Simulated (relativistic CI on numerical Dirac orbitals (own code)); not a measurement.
Energy levels of Rf77+

These numbers are calculated, not measured: Dirac-Coulomb-Breit CI, KLI orbitals optimised for each configuration, QED by a radiative potential, unscaled Slater integrals (own radial code, finite nucleus).

Configuration list (outside the closed core [Ne]): 3s²3p⁶3d⁹, 3s²3p⁵3d¹⁰, 3s3p⁶3d¹⁰, 3s²3p⁶3d⁸4s, 3s²3p⁶3d⁸4p, 3s²3p⁴3d¹⁰4s, 3s²3p⁶3d⁸4d, 3s²3p⁵3d⁹4s, 3s²3p⁶3d⁸4f, 3s²3p⁴3d¹⁰4p, 3s²3p⁶3d⁷4s², 3s²3p⁵3d⁹4p, 3s²3p⁴3d¹⁰4d, 3s²3p⁶3d⁷4s4p, 3s3p⁵3d¹⁰4s, 3s²3p⁵3d⁹4d. Levels of other configurations are missing.

The lowest level is 3s²3p⁶3d⁹ ²D5/2, with 100 % of that term; Hund's rules for 3s²3p⁶3d⁹ give ²D with J = 5/2, in agreement.

```csv
No.,Configuration,Term,J,E (10³ cm⁻¹),%,Lifetime (s),jj configuration (%)
1,3s²3p⁶3d⁹,²D,5/2,0.0,100,,3d5/2^5 (100)
2,3s²3p⁶3d⁹,²D,3/2,2722.2,100,3.15e-09,3d3/2^3 3d5/2^6 (100)
3,3s²3p⁵3d¹⁰,²P°,3/2,7653.1,100,1.44e-13,3p3/2^3 (100)
4,3s²3p⁵3d¹⁰,²P°,1/2,22157.5,100,9.44e-15,3p1/2 3p3/2^4 (100)
5,3s3p⁶3d¹⁰,²S,1/2,25603.9,100,8.48e-15,3s (100)
6,3s²3p⁶3d⁸4s,⁴F,9/2,28519.8,83,8.37e-11,3d5/2^4 4s (100)
7,3s²3p⁶3d⁸4s,²F,7/2,28562.6,61,7.33e-12,3d5/2^4 4s (100)
8,3s²3p⁶3d⁸4s,²D,5/2,28649.9,48,2.22e-11,3d5/2^4 4s (100)
9,3s²3p⁶3d⁸4s,²D,3/2,28672.7,49,8.01e-12,3d5/2^4 4s (100)
10,3s²3p⁶3d⁸4s,²S,1/2,28930.8,56,5.14e-12,3d5/2^4 4s (100)
11,3s²3p⁶3d⁸4p,⁴D°,7/2,29959.6,45,7.57e-12,3d5/2^4 4p1/2 (100)
12,3s²3p⁶3d⁸4p,²G°,9/2,29975.2,41,1.00e-11,3d5/2^4 4p1/2 (100)
13,3s²3p⁶3d⁸4p,²P°,3/2,30083.3,30,9.87e-12,3d5/2^4 4p1/2 (100)
14,3s²3p⁶3d⁸4p,²F°,5/2,30091.9,39,9.89e-12,3d5/2^4 4p1/2 (100)
15,3s²3p⁶3d⁸4p,²P°,1/2,30359.8,66,6.67e-12,3d5/2^4 4p1/2 (100)
16,3s²3p⁶3d⁸4s,⁴F,7/2,31241.1,76,1.82e-11,3d3/2^3 3d5/2^5 4s (100)
17,3s²3p⁶3d⁸4s,⁴F,5/2,31254.6,63,1.32e-11,3d3/2^3 3d5/2^5 4s (100)
18,3s²3p⁶3d⁸4s,⁴P,5/2,31366.6,49,1.46e-11,3d3/2^3 3d5/2^5 4s (100)
19,3s²3p⁶3d⁸4s,⁴P,3/2,31379.2,28,1.38e-11,3d3/2^3 3d5/2^5 4s (100)
20,3s²3p⁶3d⁸4s,²G,9/2,31412.1,83,1.51e-11,3d3/2^3 3d5/2^5 4s (100)
21,3s²3p⁶3d⁸4s,²G,7/2,31425.5,82,1.10e-11,3d3/2^3 3d5/2^5 4s (100)
22,3s²3p⁶3d⁸4s,⁴P,3/2,31442.3,63,1.30e-11,3d3/2^3 3d5/2^5 4s (100)
23,3s²3p⁶3d⁸4s,²P,1/2,31470.4,67,6.61e-12,3d3/2^3 3d5/2^5 4s (100)
24,3s²3p⁶3d⁸4p,⁴G°,7/2,32676.2,54,2.03e-13,3d3/2^3 3d5/2^5 4p1/2 (100)
25,3s²3p⁶3d⁸4p,⁴F°,5/2,32690.5,38,4.11e-14,3d3/2^3 3d5/2^5 4p1/2 (100)
26,3s²3p⁶3d⁸4p,²D°,3/2,32800.1,26,1.01e-13,3d3/2^3 3d5/2^5 4p1/2 (100)
27,3s²3p⁶3d⁸4p,²D°,5/2,32818.6,28,3.12e-14,3d3/2^3 3d5/2^5 4p1/2 (100)
28,3s²3p⁶3d⁸4p,²H°,9/2,32840.6,61,1.01e-11,3d3/2^3 3d5/2^5 4p1/2 (100)
29,3s²3p⁶3d⁸4p,⁴P°,1/2,32860.5,51,1.02e-11,3d3/2^3 3d5/2^5 4p1/2 (100)
30,3s²3p⁶3d⁸4p,²F°,7/2,32878.6,53,1.86e-14,3d3/2^3 3d5/2^5 4p1/2 (100)
31,3s²3p⁶3d⁸4p,⁴D°,3/2,32909.4,42,2.11e-14,3d3/2^3 3d5/2^5 4p1/2 (100)
32,3s²3p⁶3d⁸4s,⁴F,3/2,34038.1,64,2.69e-11,3d3/2^2 3d5/2^6 4s (100)
33,3s²3p⁶3d⁸4s,²F,5/2,34055.1,37,9.10e-12,3d3/2^2 3d5/2^6 4s (100)
34,3s²3p⁶3d⁸4s,²S,1/2,34362.4,43,7.68e-12,3d3/2^2 3d5/2^6 4s (100)
35,3s²3p⁶3d⁸4p,⁴G°,11/2,35243.9,82,8.84e-14,3d5/2^4 4p3/2 (100)
36,3s²3p⁶3d⁸4p,²D°,5/2,35269.8,56,1.53e-14,3d5/2^4 4p3/2 (97)
37,3s²3p⁶3d⁸4p,⁴F°,9/2,35276.4,56,9.83e-14,3d5/2^4 4p3/2 (98)
38,3s²3p⁶3d⁸4p,²F°,7/2,35276.6,52,1.76e-14,3d5/2^4 4p3/2 (97)
39,3s²3p⁶3d⁸4p,²D°,5/2,35358.8,54,1.57e-14,3d5/2^4 4p3/2 (97)
40,3s²3p⁶3d⁸4p,²P°,1/2,35404.1,59,1.02e-13,3d5/2^4 4p3/2 (98)
41,3s²3p⁶3d⁸4p,²F°,7/2,35411.2,47,7.20e-14,3d5/2^4 4p3/2 (100)
42,3s²3p⁶3d⁸4p,²P°,3/2,35416.5,50,1.14e-14,3d5/2^4 4p3/2 (97)
43,3s²3p⁶3d⁸4p,⁴G°,5/2,35468.8,47,6.99e-14,3d3/2^2 3d5/2^6 4p1/2 (100)
44,3s²3p⁶3d⁸4p,²D°,3/2,35536.3,42,1.18e-14,3d3/2^2 3d5/2^6 4p1/2 (100)
45,3s²3p⁶3d⁸4p,²P°,3/2,35668.2,55,4.89e-14,3d5/2^4 4p3/2 (98)
46,3s²3p⁶3d⁸4p,²P°,1/2,35810.2,55,2.38e-14,3d3/2^2 3d5/2^6 4p1/2 (100)
47,3s²3p⁵3d⁹4s,⁴F°,9/2,35935.8,98,2.55e-13,3p3/2^3 3d5/2^5 4s (98)
48,3s²3p⁵3d⁹4s,²F°,7/2,35994.7,73,8.60e-15,3p3/2^3 3d5/2^5 4s (99)
49,3s²3p⁵3d⁹4s,²D°,5/2,36099.6,48,2.27e-14,3p3/2^3 3d5/2^5 4s (96)
50,3s²3p⁵3d⁹4s,²D°,3/2,36114.7,51,1.85e-14,3p3/2^3 3d5/2^5 4s (97)
51,3s²3p⁵3d⁹4s,⁴D°,7/2,36289.4,72,2.87e-14,3p3/2^3 3d5/2^5 4s (97)
52,3s²3p⁵3d⁹4s,²D°,5/2,36346.9,56,1.07e-14,3p3/2^3 3d5/2^5 4s (96)
53,3s²3p⁵3d⁹4s,²P°,1/2,36449.5,77,9.88e-14,3p3/2^3 3d5/2^5 4s (98)
54,3s²3p⁵3d⁹4s,²P°,3/2,36450.8,63,1.14e-14,3p3/2^3 3d5/2^5 4s (97)
55,3s²3p⁶3d⁸4d,⁴P,5/2,37098.0,32,1.72e-13,3d5/2^4 4d3/2 (86)
56,3s²3p⁶3d⁸4d,⁴F,7/2,37142.8,24,1.66e-13,3d5/2^4 4d3/2 (80)
57,3s²3p⁶3d⁸4d,²G,9/2,37201.5,25,1.28e-13,3d5/2^4 4d3/2 (79)
58,3s²3p⁶3d⁸4d,²H,11/2,37210.4,46,7.56e-14,3d5/2^4 4d3/2 (100)
59,3s²3p⁶3d⁸4d,²D,3/2,37234.6,36,1.84e-13,3d5/2^4 4d3/2 (78)
60,3s²3p⁶3d⁸4d,²F,5/2,37250.2,30,1.62e-13,3d5/2^4 4d3/2 (77)
61,3s²3p⁶3d⁸4d,⁴P,1/2,37345.8,33,1.03e-13,3d5/2^4 4d3/2 (92)
62,3s²3p⁶3d⁸4d,²G,7/2,37352.0,37,8.98e-14,3d5/2^4 4d3/2 (84)
63,3s²3p⁵3d⁹4p,⁴D,7/2,37416.3,40,1.20e-13,3p3/2^3 3d5/2^5 4p1/2 (72)
64,3s²3p⁵3d⁹4p,²G,9/2,37438.4,36,1.13e-13,3p3/2^3 3d5/2^5 4p1/2 (79)
65,3s²3p⁵3d⁹4p,²P,3/2,37543.3,23,1.27e-13,3p3/2^3 3d5/2^5 4p1/2 (67)
66,3s²3p⁵3d⁹4p,²F,5/2,37600.8,30,7.28e-14,3p3/2^3 3d5/2^5 4p1/2 (76)
67,3s²3p⁶3d⁸4d,²D,3/2,37617.9,39,7.34e-14,3d5/2^4 4d3/2 (74)
68,3s²3p⁵3d⁹4p,²F,7/2,37768.6,35,6.46e-14,3p3/2^3 3d5/2^5 4p1/2 (92)
69,3s²3p⁵3d⁹4p,⁴P,5/2,37790.7,30,5.26e-14,3p3/2^3 3d5/2^5 4p1/2 (87)
70,3s²3p⁵3d⁹4p,²P,1/2,37905.8,39,7.81e-14,3p3/2^3 3d5/2^5 4p1/2 (92)
```

Energies count from the lowest computed level; ° marks odd parity; lifetimes are radiative, by E1, M1, E2, M2 decay to levels of this space only. Filled j subshells are mostly left out of the jj labels.

The mean weight of the leading LS term, summed over parents, in these 70 levels is 54 %, and that of the leading jj configuration (from the same eigenvectors) 95 %, so jj coupling describes them better and the LS labels are nominal.

At this charge energies of transitions that change n are usually good to better than 1 %, and those within a shell (Δn = 0) to a few per cent.

LS names give the leading component of a level, which can be under half, so a name can repeat, a term be missing and a line seem to break the LS rules.

Timing: the run behind this took 1.6 s of wall time on one thread (processor not recorded).
